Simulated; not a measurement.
Ac5+, 84 electrons, occupied as [Hg] 6p4. All-electron calculation, non-relativistic Kohn-Sham, PBE, spin-polarised, spherical densities, point nucleus; open shells are filled with parallel spins first (spin-orbit coupling, left out, can overturn this in heavy ions); relativity is left out, which matters for an element this heavy. Program: a radial shooting solver on a logarithmic mesh with Libxc functionals.

Normalised radial functions P(r) = r R(r), r in bohr:

r,5d up,6p up
0.000875,0.0000,0.0006
0.001176,0.0000,0.0010
0.001569,0.0000,0.0017
0.002109,0.0001,0.0031
0.002836,0.0002,0.0054
0.003813,0.0005,0.0093
0.005086,0.0010,0.0156
0.006837,0.0024,0.0261
0.009193,0.0055,0.0423
0.01226,0.0119,0.0652
0.01648,0.0256,0.0963
0.02216,0.0526,0.1313
0.02956,0.1007,0.1582
0.03974,0.1819,0.1570
0.05343,0.2957,0.0992
0.07184,0.4131,-0.0258
0.09581,0.4559,-0.1693
0.1288,0.3152,-0.2252
0.1732,-0.0622,-0.0787
0.231,-0.4993,0.1951
0.3106,-0.6463,0.3193
0.4176,-0.2150,0.0544
0.5569,0.5580,-0.3676
0.7488,1.1369,-0.4456
1.007,1.1100,0.0435
1.353,0.6711,0.6715
1.805,0.2659,0.8875
2.427,0.0601,0.6128
3.263,0.0068,0.2328
4.352,0.0003,0.0469
5.851,0.0000,0.0038

5d up: eigenvalue -135.04 eV, 2 radial nodes at r = 0.166, 0.455 bohr, <r> = 0.948 bohr, 90 % of the charge inside 1.38 bohr. 6p up: eigenvalue -63.647 eV, 4 radial nodes at r = 0.0682, 0.189, 0.433, 0.987 bohr, <r> = 1.88 bohr, 90 % of the charge inside 2.64 bohr.

The calculation behind this took 0.25 s of wall time on one thread (processor not recorded).
